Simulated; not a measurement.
A set of 12 reactions (group exchange), with CCSD(T)/CBS values in kJ/mol:

| reaction | ΔE |
| --- | --- |
| `[CH3][Ga]([CH3])[SiH3]` + `CNC(N)=O` → `[CH3][Ga]([CH3])[NH2]` + `CNC(=O)[SiH3]` | -26.3 |
| `C[CH2][Al]([F])[Cl]` + SiH₄ → `C[CH2][Al]([F])[SiH3]` + HCl | 164.7 |
| `CC(C)C(F)F` + `C=C` → `C=CC(F)F` + `CCC` | 11.7 |
| `C#CC(F)[SiH3]` + `CCl` → `C#CC(F)CCl` + SiH₄ | 7.3 |
| `[F][GaH][B](S)Cl` + `COCF` → `COB(S)Cl` + `F[CH2][GaH][F]` | -129.5 |
| `[OH][Ge][N]([SiH3])[SiH3]` + `CC(C)OC(C)(C)C` → `CC(C)[O][Ge][OH]` + `CC(C)(C)N([SiH3])[SiH3]` | -9.9 |
| `B/N=C(/C)Cl` + `C=C1O[SiH2]1` → `B/C=C1\O[SiH2]1` + `CC(=N)Cl` | 66.7 |
| `O[SiH](S)CF` + CH₄ → `C[SiH](O)CF` + H₂S | 68.7 |
| `CBC(N)[SiH3]` + CH₄ → `CBC(C)N` + SiH₄ | 52.0 |
| `C=[CH][Al]([CH3])[OH]` + SiH₄ → `C=[CH][Al]([CH3])[SiH3]` + H₂O | 136.2 |
| `C[C](=O)[AlH][GaH2]` + `CF` → `F[CH2][AlH][GaH2]` + `CC=O` | 30.6 |
| `OC(Cl)[O][SbH2]` + `C[SiH2]F` → `F[SiH2][SbH2]` + `COC(O)Cl` | 71.3 |

Computed with an electronic-structure code on PBE0-D4/def2-TZVP structures; ΔE is electronic, products minus reactants. CBS: MP2 limit from def2 TZ/QZ plus the TZ coupled-cluster correction, frozen cores. This one scheme is used for every species. Double bonds are as drawn, so ΔE can hold a change between cis and trans. DFT in def2-TZVPP. B3LYP here is the variant with VWN-RPA as its local correlation; programs differ in this. Elements past krypton have def2 core potentials. For Ga, Ge, Sb outer-core shells are correlated without core-valence functions, which leaves a few kJ/mol of doubt a bond. Scalar relativity is left out up to krypton. Each species was taken in one conformer, which may not be the lowest. Close contacts that the SMILES don't draw, and that count in the energies: Ga···O 2.19 Å in `C[C](=O)[AlH][GaH2]`.

**Question.** Give the mean, mean absolute and largest difference (level minus CCSD(T)/CBS, kJ/mol) for: r2SCAN-D4, PBE0-D4, B3LYP-D4, ωB97X-V, ωB97M-V, B2PLYP, PBE, r2SCAN, B3LYP, HF/def2-TZVPP, SCS-MP2/def2-TZVPP, CCSD/def2-TZVPP, HF/def2-QZVPP, CCSD/CBS(def2). (Estimate.)

**Answer.** The program gave:
```json
{"level": "r2SCAN-D4", "mean": "2.6", "mean absolute": "3.9", "largest": "14.2"}
{"level": "PBE0-D4", "mean": "-0.2", "mean absolute": "8.4", "largest": "25.0"}
{"level": "B3LYP-D4", "mean": "1.4", "mean absolute": "4.3", "largest": "10.3"}
{"level": "ωB97X-V", "mean": "0.2", "mean absolute": "3.0", "largest": "14.7"}
{"level": "ωB97M-V", "mean": "1.7", "mean absolute": "3.4", "largest": "11.7"}
{"level": "B2PLYP", "mean": "1.2", "mean absolute": "4.0", "largest": "11.8"}
{"level": "PBE", "mean": "-0.6", "mean absolute": "10.0", "largest": "18.4"}
{"level": "r2SCAN", "mean": "2.6", "mean absolute": "4.3", "largest": "14.3"}
{"level": "B3LYP", "mean": "0.8", "mean absolute": "6.6", "largest": "-16.0"}
{"level": "HF/def2-TZVPP", "mean": "0.3", "mean absolute": "12.7", "largest": "24.2"}
{"level": "SCS-MP2/def2-TZVPP", "mean": "0.3", "mean absolute": "3.9", "largest": "13.8"}
{"level": "CCSD/def2-TZVPP", "mean": "-0.6", "mean absolute": "3.4", "largest": "9.8"}
{"level": "HF/def2-QZVPP", "mean": "0.3", "mean absolute": "12.5", "largest": "21.9"}
{"level": "CCSD/CBS(def2)", "mean": "-0.5", "mean absolute": "2.2", "largest": "-5.5"}
```

The largest T1 diagnostic in the set is 0.016, for `B/C=C1\O[SiH2]1` (customary mark 0.02).

CCSD(T)/CBS is a level of theory with its own doubt, and the functionals carry their triple-zeta basis error, so these figures describe this set and don't rank the functionals.

Wall times of runs on species here (2 to 24 atoms): PBE0-D4/def2-TZVPP single point (44 runs), 0.2 to 6 s each on 2 to 4 threads, plus one NVIDIA H100 GPU for 3 of the runs; r2SCAN-D4/def2-TZVPP single point (44 runs), 0.45 to 8 s each on 2 to 4 threads, plus one NVIDIA H100 GPU for 3 of the runs; B97M-V/def2-TZVPP single point (37 runs), 0.55 to 14 s each on 2 to 4 threads, plus one NVIDIA H100 GPU for 2 of the runs; wB97M-V/def2-TZVPP single point (44 runs), 0.55 to 20 s each on 2 to 4 threads, plus one NVIDIA H100 GPU for 3 of the runs; PBE0-D4/def2-TZVP relaxation (44 runs), 0.6 s to 3.4 min each on 2 to 4 threads, plus one NVIDIA H100 GPU for 4 of the runs; PBE0-D4/def2-TZVP vibrational analysis (35 runs), 0.8 s to 4.2 min each on 2 to 4 threads. They ran on various AMD EPYC, Arm Neoverse and Intel Xeon processors (where recorded). Some hosts and some GPUs were shared, so the times are rough. The program was a development build.
